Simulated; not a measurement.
The numbers below are computed, except where a source is named.
All-electron atom: Br3+ in [Ar] 3d10 4s2 4p2.

Code: a radial shooting solver on a logarithmic mesh with Libxc functionals. Model: scalar-relativistic Kohn-Sham, exchange-only B88, spin-polarised, spherical densities, finite nucleus; open shells are filled with parallel spins first; Fermi nuclear charge, rms radius 4.1629 fm.

Energy parts (Ry):
part                    energy
total              -5205.50597
kinetic             5321.25025
electron-nucleus  -12468.82653
Hartree             2121.79231
exchange            -179.72201

Orbitals (lengths in bohr, moments of r in powers of bohr; r(max) is where P^2 peaks):
orbital,occ.,eigenvalue (Ry),r(max),<r>,<1/r>
1s up,1,-981.8739,0.02791,0.04275,35.66
1s down,1,-981.8615,0.02791,0.04275,35.66
2s up,1,-130.1511,0.1592,0.1895,7.897
2s down,1,-130.1448,0.1592,0.1895,7.897
2p up,3,-115.1459,0.1274,0.1654,7.731
2p down,3,-115.1346,0.1274,0.1654,7.730
3s up,1,-20.20384,0.4838,0.5514,2.594
3s down,1,-20.18656,0.4839,0.5512,2.595
3p up,3,-15.46566,0.4808,0.5640,2.442
3p down,3,-15.44561,0.4808,0.5634,2.443
3d up,5,-7.62264,0.4302,0.5892,2.155
3d down,5,-7.59528,0.4301,0.5863,2.161
4s up,1,-3.99446,1.375,1.551,0.8559
4s down,1,-3.77986,1.360,1.546,0.8630
4p up,2,-2.94676,1.543,1.767,0.7418
4p down,0,-2.72780,1.533,1.780,0.7404
4d up,0,-1.54817,2.107,2.475,0.5220
5s up,0,-1.42036,3.310,3.514,0.3769
4d down,0,-1.37644,2.200,2.628,0.4909

The highest occupied level is 4p up at -40.093 eV. The density falls to 0.001 e/bohr^3 at r = 3.29 bohr. Spin moment in Bohr magnetons: 2. Summed over all electrons, <r^2> = 20.03 bohr^2, which gives a Langevin (diamagnetic) susceptibility term of -15.9 x 10^-6 cm^3/mol.

Time and hardware: the calculation behind this took 0.19 s on one thread (processor not recorded).
